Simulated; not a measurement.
Reactions of CH$_{4}$BFOS (`FBOCS`).

Gas-phase electronic energies from the program, PBE0-D4/def2-TZVP geometries. CCSD(T)/CBS is the MP2 limit (def2-TZVPP, def2-QZVPP) plus CCSD(T) − MP2 in def2-TZVPP, frozen cores. This one scheme is used for every species, atoms too. Open shells (•) are unrestricted, without spin–orbit coupling. Spin–orbit coupling would lower the free atoms: a little for B, C, F, O, S. def2 core potentials past Kr. For Ge, In, Sn outer-core shells are correlated without core-valence functions, so the limit isn't a true one: a few kJ/mol of doubt a bond, and 10 to 20 or more in all where bonds break to atoms. Scalar relativity is left out up to krypton. Each species was taken in one conformer, which may not be the lowest.

| reaction | HF/CBS(def2) (kJ/mol) |
| --- | --- |
| `FBOCS` + HCl → `SCOBCl` + H–F | 74 |
| `FBOCS` + H₂ → `COBF` + H₂S | -88 |
| `FBOCS` → B• + C• + F• + 4 H• + O• + S• | 2570 |
| `FBOCS` + H–F → `FBF` + `OCS` | -18 |
| `FBOCS` + `CNC` → `CN(C)BF` + `OCS` | 20 |
| `FBOCS` + SiH₄ → `[SiH3]BOCS` + H–F | 202 |
| `FBOCS` + `[NH2][GeH2][OH]` → `[NH2][GeH2][O]BF` + `OCS` | -13 |
| `FBOCS` + `N[CH2][SnH3]` → `FBN[CH2][SnH3]` + `OCS` | 22 |
| `FBOCS` + `[OH][InH2]` → `FB[O][InH2]` + `OCS` | -19 |
| `FBOCS` + `OCF` → `FBOCF` + `OCS` | 13 |

(1) Give the CCSD(T)/CBS values in the same order. (Best estimate.)

Largest T1 diagnostic: 0.017, for `[OH][InH2]`.

Results:

(1) Computed: 53, -65, 3507, -3, 6, 166, -10, 12, -20, 17 kJ/mol.

Wall-clock times of runs on species here (2 to 12 atoms): PBE0-D4/def2-TZVPP single point (21 runs), 0.05 to 6.5 s each; PBE0-D4/def2-TZVP relaxation (21 runs), 0.15 to 98 s each; MP2/def2-QZVPP single point (14 runs), 4.3 to 55 s each; PBE0-D4/def2-TZVP vibrational analysis (19 runs), 0.15 s to 5.4 min each. They ran on 2 to 4 threads of various AMD EPYC, Arm Neoverse and Intel Xeon processors (where recorded). Some hosts were shared with other jobs. The program was a development build.
